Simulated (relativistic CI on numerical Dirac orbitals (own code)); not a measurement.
Line list: Electric-dipole lines, Cn LXXXI

These numbers are calculated, not measured: Dirac-Coulomb-Breit CI, separate exchange-only KLI orbitals for each configuration, QED by a radiative potential, unscaled Slater integrals (own radial code, finite nucleus).

Configurations in the expansion (outside the closed core [Ar] 3d10): 4s2 4p2, 4s2 4p 4d, 4s 4p3, 4s2 4d2, 4s2 4p 4f, 4p4, 4s 4p2 4d, 4s2 4f2, 4s 4p2 4f, 4s2 4d 4f, 4p2 4d2, 4s 4p 4d2, 4p2 4f2, 4p3 4d, 4s 4p 4d 4f, 4p3 4f. Levels of other configurations are missing.

| λ vac (Å) | Lower | Upper | A (s⁻¹) | E lower (eV) | E upper (eV) |
| --- | --- | --- | --- | --- | --- |
| 9.6017 | 4s2 4p 4d 3F°_2 [6] | 4s2 4d2 3F_2 [54] | 4.06e+13 | 1241.86 | 2533.14 |
| 9.6666 | 4s 4p2 4d 3D_1 [10] | 4s 4p 4d2 3D°_1 [88] | 5.98e+13 | 1455.10 | 2737.70 |
| 9.6711 | 4s 4p2 4d 3D_3 [12] | 4s 4p 4d2 3F°_4 [125] | 2.37e+13 | 1639.69 | 2921.69 |
| 9.6838 | 4s 4p2 4d 3D_2 [11] | 4s 4p 4d2 3D°_2 [89] | 6.79e+13 | 1462.95 | 2743.27 |
| 9.6935 | 4s2 4p2 3P_0 [1] | 4s2 4p 4d 3D°_1 [7] | 6.16e+13 | 0.00 | 1279.04 |
| 9.7099 | 4s2 4p2 3P_1 [2] | 4s2 4p 4d 3P°_1 [33] | 4.10e+13 | 947.53 | 2224.41 |
| 9.7277 | 4s 4p3 1P°_1 [5] | 4s 4p2 4d 3F_2 [52] | 3.36e+13 | 1183.58 | 2458.13 |
| 9.7370 | 4s 4p3 3P°_2 [4] | 4s 4p2 4d 3F_3 [50] | 2.21e+13 | 1158.45 | 2431.77 |
| 9.7373 | 4s2 4p2 3P_1 [2] | 4s2 4p 4d 3D°_2 [30] | 2.19e+13 | 947.53 | 2220.82 |
| 9.7376 | 4s2 4p 4f 3G_4 [17] | 4s2 4d 4f 3H°_5 [160] | 4.26e+13 | 1803.09 | 3076.34 |
| 9.7428 | 4s 4p3 1P°_1 [5] | 4s 4p2 4d 3D_1 [51] | 5.90e+13 | 1183.58 | 2456.16 |
| 9.7452 | 4s 4p3 3P°_2 [4] | 4s 4p2 4d 3D_2 [48] | 4.70e+13 | 1158.45 | 2430.70 |
| 9.7768 | 4s2 4p2 1D_2 [3] | 4s2 4p 4d 3F°_3 [31] | 3.50e+13 | 954.44 | 2222.58 |
| 9.7881 | 4s 4p3 3P°_2 [4] | 4s 4p2 4d 1F_3 [46] | 1.92e+13 | 1158.45 | 2425.13 |
| 9.7904 | 4s2 4p2 1D_2 [3] | 4s2 4p 4d 3D°_2 [30] | 3.37e+13 | 954.44 | 2220.82 |
| 9.8040 | 4s2 4p 4f 3G_3 [14] | 4s2 4d 4f 3H°_4 [151] | 4.63e+13 | 1739.74 | 3004.38 |
| 9.8093 | 4s 4p2 4f 3F°_3 [21] | 4s 4p 4d 4f 3G_4 [199] | 5.14e+13 | 1957.69 | 3221.63 |
| 9.8447 | 4s 4p2 4f 3F°_2 [20] | 4s 4p 4d 4f 3G_3 [197] | 4.33e+13 | 1954.35 | 3213.74 |
| 9.8687 | 4s2 4p 4d 3F°_3 [9] | 4s2 4d2 1G_4 [78] | 2.68e+13 | 1433.62 | 2689.96 |
| 9.8863 | 4s2 4p 4d 3D°_1 [7] | 4s2 4d2 3F_2 [54] | 5.15e+13 | 1279.04 | 2533.14 |
| 10.420 | 4s2 4p 4d 3F°_2 [6] | 4s 4p2 4d 3F_3 [50] | 1.73e+13 | 1241.86 | 2431.77 |
| 10.430 | 4s2 4p 4f 3G_4 [17] | 4s 4p2 4f 3F°_3 [150] | 3.12e+13 | 1803.09 | 2991.80 |
| 10.469 | 4s2 4p2 1D_2 [3] | 4s 4p3 1D°_2 [28] | 3.27e+13 | 954.44 | 2138.76 |
| 10.478 | 4s2 4p 4d 3F°_2 [6] | 4s 4p2 4d 1F_3 [46] | 1.81e+13 | 1241.86 | 2425.13 |
| 10.486 | 4s2 4p 4f 3D_3 [16] | 4s 4p2 4f 3G°_4 [148] | 2.46e+13 | 1802.28 | 2984.61 |
| 10.515 | 4s2 4p 4f 3G_4 [17] | 4s 4p2 4f 3G°_5 [146] | 2.14e+13 | 1803.09 | 2982.19 |
| 10.515 | 4s2 4p 4d 3D°_1 [7] | 4s 4p2 4d 3F_2 [52] | 3.40e+13 | 1279.04 | 2458.13 |
| 10.577 | 4s2 4p 4d 3F°_3 [9] | 4s 4p2 4d 3F_4 [65] | 1.56e+13 | 1433.62 | 2605.80 |
| 10.588 | 4s2 4p 4d 3P°_2 [8] | 4s 4p2 4d 3D_3 [64] | 2.89e+13 | 1431.12 | 2602.10 |
| 25.874 | 4s2 4p2 1D_2 [3] | 4s2 4p 4d 3F°_3 [9] | 2.14e+12 | 954.44 | 1433.62 |

Terms are leading LS components. Brackets give the number of a level in order of energy, since labels repeat. The list gives strong lines, with weight on those to low levels, without lines whose two gauges differ by over a factor of 2.5, among the lowest 200 of 878 levels, so that lines to higher ones, which can be the strongest, are missing. Levels whose partners in the same complex of configurations lie outside the list can be far off, and so can their lines. Rates are taken at the computed energies, electric ones in the length gauge.

At this charge energies of transitions that change n are usually good to better than 1 %, and those within a shell (Δn = 0) to a few per cent.

(1) From the table, what is the radiative lifetime of 4s2 4d2 3F_2?

Results:

(1) The listed rates from this level add up to about 9.21e+13 s⁻¹, 100 % of its decay; with all channels τ = 1.08e-14 s.

LS names give the leading component of a level, which can be under half, so a name can repeat, a term be missing and a line seem to break the LS rules.

Timing: the run behind this took 0.67 s of wall time on one thread (processor not recorded).
